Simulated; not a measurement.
C₂H₉N₃W⁺, that is W(CMe)(NH2)3 with one electron fewer. Charge 1, multiplicity 2. Geometry r2SCAN-D4/def2-SVP, that of the neutral singlet; atoms count from 1.

```xyz
15

W    -0.531   -0.477    0.175
C     0.739    0.664   -0.244
C     1.803    1.620   -0.596
H     2.520    1.752    0.235
H     2.378    1.281   -1.476
H     1.390    2.616   -0.836
N    -1.675   -0.459   -1.430
H    -2.518   -1.031   -1.500
H    -1.560    0.076   -2.286
N    -1.325    0.334    1.787
H    -2.105   -0.100    2.283
H    -1.066    1.196    2.257
N     0.472   -2.147    0.478
H     0.007   -3.017    0.742
H     1.472   -2.308    0.409
```

In the def2 sets W takes a core potential; there is no spin–orbit coupling.

**Question.** Estimate the Mulliken populations from the PBE0/def2-TZVP orbitals of the program.

**Answer.** 
| atom | charge (e) | spin (α − β) | d electrons |
| --- | --- | --- | --- |
| W1 | 1.26 | 0.32 | 3.73 |
| C2 | -0.11 | 0.57 | – |
| C3 | -0.33 | -0.01 | – |
| H4 | 0.20 | 0.03 | – |
| H5 | 0.19 | 0.00 | – |
| H6 | 0.20 | 0.03 | – |
| N7 | -0.72 | 0.00 | – |
| H8 | 0.28 | 0.00 | – |
| H9 | 0.30 | 0.01 | – |
| N10 | -0.71 | 0.02 | – |
| H11 | 0.28 | 0.00 | – |
| H12 | 0.29 | 0.00 | – |
| N13 | -0.72 | 0.00 | – |
| H14 | 0.28 | 0.00 | – |
| H15 | 0.30 | 0.01 | – |
Mulliken values depend strongly on the basis.

**Question.** Where does the spin sit?

**Answer.** Summed by element: W 0.32, C 0.57, H 0.09, N 0.03, of 1 unpaired in all. Largest on single atoms: C2 0.57, W1 0.32, H6 0.03.

**Question.** And the Mayer bond orders between heavy atoms (over 0.3)?

**Answer.** W1–C2 2.15 (1.76 Å); W1–N7 1.21 (1.97 Å); W1–N10 1.24 (1.97 Å); W1–N13 1.21 (1.97 Å); C2–C3 1.01 (1.47 Å).
